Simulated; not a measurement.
Cost and result up the ladder for BeMeNp (C₆H₁₄Be) (21 atoms). The state is a singlet with charge 0. Geometry: PBE-D4/def2-SVP.

```xyz
21

Be    0.008   -0.851    1.688
C     1.008   -1.600    2.814
C    -0.999   -0.096    0.557
C    -0.299    0.423   -0.731
C    -1.325    1.089   -1.668
C     0.780    1.453   -0.350
C     0.364   -0.758   -1.467
H     1.819   -0.927    3.172
H     1.509   -2.503    2.400
H     0.457   -1.936    3.721
H    -1.818   -0.799    0.267
H    -1.529    0.755    1.049
H    -2.118    0.371   -1.964
H    -0.847    1.467   -2.597
H    -1.820    1.947   -1.168
H     0.339    2.312    0.198
H     1.558    1.001    0.304
H     1.296    1.855   -1.248
H     1.133   -1.249   -0.831
H    -0.385   -1.529   -1.743
H     0.867   -0.426   -2.399
```

The program on 4 threads of Intel Xeon 6975P-C on a shared host. Times are rough, and most runs start from the orbitals of an earlier one. CAM-B3LYP-D4/def2-TZVP serves as the yardstick here, not as an exact answer. Differences are given only for rows in sets of like size (and for xTB, whose basis is part of the method), since another set adds its own error. Binding counts from free atoms at the same level (Be singlet, C triplet, H doublet; other spins of the atoms weren't run), without zero-point energy or a counterpoise term.

Correlated methods freeze 6 core orbitals. The rows differ in basis, and correlated rows in double-zeta sets carry the largest basis error.

Correlated methods converge slowly with the basis, most of all in double-zeta sets.

| level | functions | wall time |
| --- | --- | --- |
| HF/STO-3G | 49 | 0.15 s |
| PBE-D4/def2-SVP | 163 | 1 s |
| PBE0-D4/def2-SVP | 163 | 1.3 s |
| HF/def2-TZVP | 289 | 1.6 s |
| PBE-D4/def2-TZVP (with forces) | 289 | 2.2 s |
| r2SCAN-D4/def2-TZVP | 289 | 2.9 s |
| PBE0-D4/def2-TZVP | 289 | 3 s |
| MP2/def2-TZVP | 289 | 3.1 s |
| CAM-B3LYP-D4/def2-TZVP | 289 | 3.1 s |
| r2SCAN0-D4/def2-TZVP | 289 | 3.6 s |
| CCSD(T)/def2-SVP | 163 | 14 s |

(1) Estimate what each level gives for the binding energy per atom (eV).

## Answers

(1) 
| level | binding energy per atom (eV) | difference from CAM-B3LYP-D4/def2-TZVP (eV) |
| --- | --- | --- |
| HF/STO-3G | 3.86 | – |
| PBE-D4/def2-SVP | 4.10 | – |
| PBE0-D4/def2-SVP | 4.07 | – |
| HF/def2-TZVP | 3.05 | -0.97 |
| PBE-D4/def2-TZVP (with forces) | 4.07 | 0.05 |
| r2SCAN-D4/def2-TZVP | 4.02 | -0.01 |
| PBE0-D4/def2-TZVP | 4.03 | 0.01 |
| MP2/def2-TZVP | 3.90 | -0.12 |
| CAM-B3LYP-D4/def2-TZVP | 4.02 | 0.00 |
| r2SCAN0-D4/def2-TZVP | 3.99 | -0.04 |
| CCSD(T)/def2-SVP | 3.84 | – |
